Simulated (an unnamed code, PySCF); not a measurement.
Gas-phase reaction 2 R1 → P1, each structure at its B3LYP-D3(BJ)/def2-TZVP stationary point, reached from a drawn start (curvature not checked).
R1: H2 (SMILES [H][H]), charge 0, multiplicity 1.
P1, H4 (SMILES [H][H].[H][H]) (charge 0, multiplicity 1):
```json
[
 {"atom": "H", "x (Å)": "0.0000", "y (Å)": "0.0000", "z (Å)": "-2.2119"},
 {"atom": "H", "x (Å)": "0.0000", "y (Å)": "0.0000", "z (Å)": "-1.4679"},
 {"atom": "H", "x (Å)": "0.0000", "y (Å)": "0.0000", "z (Å)": "1.4679"},
 {"atom": "H", "x (Å)": "0.0000", "y (Å)": "0.0000", "z (Å)": "2.2119"}
]
```

P less R. No zero-point or thermal terms. One arrangement of each flexible species, with no search for the lowest. No counterpoise correction.

CBS: X⁻³ extrapolation of the correlation energy, Hartree–Fock from the larger set.

Programs: the unnamed code with Gaussian orbitals; PySCF for the D3/D4 terms. No computed number here is a measurement.

| level | reaction energy (meV) |
|---|---|
| PBE/def2-TZVPPD | -3.5 |
| revPBE-D3(BJ)/def2-TZVPPD | -4.8 |
| revPBE-D4/def2-TZVPPD | -4.8 |
| B3LYP/def2-TZVPPD | 4.5 |
| B3LYP-D4/def2-TZVPPD | 0.7 |
| BHLYP/def2-TZVPPD | 3.1 |
| CAM-B3LYP/def2-TZVPPD | 1.9 |
| MP2/CBS(aug-cc-pVTZ, aug-cc-pVQZ) | -0.6 |
| CCSD(T)/CBS(aug-cc-pVTZ, aug-cc-pVQZ) | [?] |

Problem. Some entries are withheld; supply them.

Solution. 
- CCSD(T)/CBS(aug-cc-pVTZ, aug-cc-pVQZ), reaction energy (meV): -1.2
